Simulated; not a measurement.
The numbers below are computed, except where a source is named.
The thorium ion Th67+, configuration [Ar] 3d5.

Level of theory: scalar-relativistic Kohn-Sham, r2SCAN, spin-polarised, spherical densities, finite nucleus; open shells are filled with parallel spins first (spin-orbit coupling, left out, can overturn this in heavy ions); meta-GGA in the generalised Kohn-Sham scheme; Fermi nuclear charge, rms radius 5.7848 fm (a radial shooting solver on a logarithmic mesh with Libxc functionals).

Energy parts (eV):
part                       energy
total                  -591502.53
kinetic                 706766.59
electron-nucleus      -1362987.25
Hartree                  72043.04
exchange-correlation     -7324.91

Orbitals (lengths in bohr, moments of r in powers of bohr; r(max) is where P^2 peaks; r(90%) holds 90 % of the orbital's charge):
| orbital | occ. | eigenvalue (eV) | <r^2> | r(max) | r(90%) | <r> |
|---|---|---|---|---|---|---|
| 1s up | 1 | -115016.9 | 0.0002785 | 0.008451 | 0.0261 | 0.01410 |
| 1s down | 1 | -115016.8 | 0.0002785 | 0.008451 | 0.0261 | 0.01410 |
| 2s up | 1 | -25316.25 | 0.004132 | 0.04984 | 0.0919 | 0.05896 |
| 2s down | 1 | -25275.02 | 0.004122 | 0.04980 | 0.0918 | 0.05889 |
| 2p up | 3 | -22000.11 | 0.003641 | 0.04231 | 0.0891 | 0.05454 |
| 2p down | 3 | -21965.62 | 0.003629 | 0.04226 | 0.0889 | 0.05445 |
| 3s up | 1 | -9553.270 | 0.02460 | 0.1378 | 0.214 | 0.1467 |
| 3s down | 1 | -9506.346 | 0.02472 | 0.1380 | 0.215 | 0.1471 |
| 3p up | 3 | -8602.882 | 0.02551 | 0.1389 | 0.221 | 0.1484 |
| 3p down | 3 | -8556.196 | 0.02565 | 0.1391 | 0.221 | 0.1489 |
| 3d up | 5 | -7850.898 | 0.02049 | 0.1121 | 0.203 | 0.1331 |
| 3d down | 0 | -7789.758 | 0.02064 | 0.1124 | 0.204 | 0.1336 |

The highest occupied level is 3d up at -7850.9 eV. For comparison, the ionisation energy in NIST's Atomic Spectra Database is 7810 eV (theoretical). In exact Kohn-Sham theory the highest level is minus the ionisation energy, but local and semilocal functionals leave it too shallow, through self-interaction and a potential that decays too fast; potentials with the right tail come closer. Summed over all electrons, <r^2> = 0.3358 bohr^2, which gives a Langevin (diamagnetic) susceptibility term of -0.266 x 10^-6 cm^3/mol.

Cost: the calculation behind this took 0.07 s on one thread (processor not recorded).
